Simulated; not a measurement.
Gas-phase electronic energies from the program, PBE0-D4/def2-TZVP geometries. CCSD(T)/CBS adds triple-zeta CCSD(T) − MP2 to the extrapolated MP2 energy (def2 sets, frozen cores). Double bonds are as drawn, so ΔE can hold a change between cis and trans. Functionals use def2-TZVPP. B3LYP here is the variant with VWN-RPA as its local correlation; programs differ in this. For Br outer-core shells are correlated without core-valence functions, which leaves a few kJ/mol of doubt a bond. Scalar relativity is left out up to krypton.

Consider the formal exchange of groups at the Al–C bond: `C/C(Br)=[CH]\[AlH2]` + `C[S][AlH2]` → `[AlH2][S][AlH2]` + `C/C=C(\C)Br`.

`C/C(Br)=[CH]\[AlH2]`:

```xyz
11

C    -0.858   -1.231    0.231
C    -0.451   -0.266   -0.824
Br   -1.272   -0.676   -2.511
C     0.368    0.780   -0.723
Al    1.279    1.337    0.894
H    -0.575   -2.248   -0.052
H    -0.386   -0.982    1.183
H    -1.943   -1.225    0.357
H     0.529    1.359   -1.630
H     1.091    0.543    2.255
H     2.219    2.610    0.819
```

`C[S][AlH2]`:

```xyz
8

C     0.378   -1.110    0.734
S     1.053    0.560    0.456
Al   -0.402    1.436   -0.891
H     1.113   -1.843    0.404
H    -0.552   -1.263    0.188
H     0.195   -1.240    1.799
H    -1.636    0.540   -1.319
H    -0.150    2.920   -1.371
```

`[AlH2][S][AlH2]`:

```xyz
7

Al   -0.645   -0.753    1.369
S    -1.301    0.584   -0.227
Al    0.534    0.803   -1.388
H     0.846   -1.274    1.416
H    -1.737   -1.150    2.440
H     0.445    1.727   -2.667
H     1.858    0.063   -0.943
```

`C/C=C(\C)Br`:

```xyz
12

C     0.972    1.297   -0.394
C     0.468    0.489    0.753
C    -0.354   -0.549    0.678
C    -0.975   -1.168   -0.522
Br   -0.855   -1.420    2.300
H     2.066    1.267   -0.431
H     0.594    0.957   -1.357
H     0.691    2.348   -0.273
H     0.816    0.790    1.736
H    -2.065   -1.137   -0.451
H    -0.686   -2.219   -0.606
H    -0.672   -0.652   -1.434
```

Question: Is it downhill or uphill in electronic energy at CCSD(T)/CBS, and by how much? (An estimate is asked.)

Answer: The calculation gave: Downhill: ΔE = -134.1 kJ/mol.

Question: What do these levels give: PBE-D4, ωB97X-V, B3LYP, MP2/def2-TZVPP, SCS-MP2/def2-TZVPP, HF/CBS(def2)? (An estimate is asked.)

Answer: The calculation gave: PBE-D4 -124.6, ωB97X-V -132.5, B3LYP -126.8, MP2/def2-TZVPP -135.4, SCS-MP2/def2-TZVPP -133.4, HF/CBS(def2) -139.9 kJ/mol.

Largest T1 diagnostic among the species: 0.011.

From PBE to PBE0 (25 % exact exchange), in def2-TZVPP and without D4, ΔE moves by −8.0 kJ/mol. In def2-TZVPP, CCSD(T) changes the Hartree–Fock value by +6.6 kJ/mol (the triples alone add +2.2 kJ/mol) and MP2 changes it by +5.0 kJ/mol.

Wall times of runs on species here (7 to 12 atoms): PBE-D4/def2-TZVPP single point (4 runs), 1.6 to 3.3 s each on 2 to 4 threads; PBE0-D4/def2-TZVPP single point (4 runs), 1.8 to 4.1 s each on 2 to 4 threads; wB97X-V/def2-TZVPP single point (4 runs), 4.8 to 11 s each on 2 to 4 threads; PBE0-D4/def2-TZVP relaxation (4 runs), 15 to 45 s each on 2 to 4 threads; PBE0-D4/def2-TZVP vibrational analysis (2 runs), 63 to 95 s each on 2 threads; CCSD(T)/def2-TZVPP single point (4 runs), 3.2 s to 6.3 min each on 2 to 4 threads, plus one NVIDIA H100 GPU for one of the runs. They ran on various AMD EPYC and Arm Neoverse processors. The hosts and some GPUs were shared, and the program was a development build.
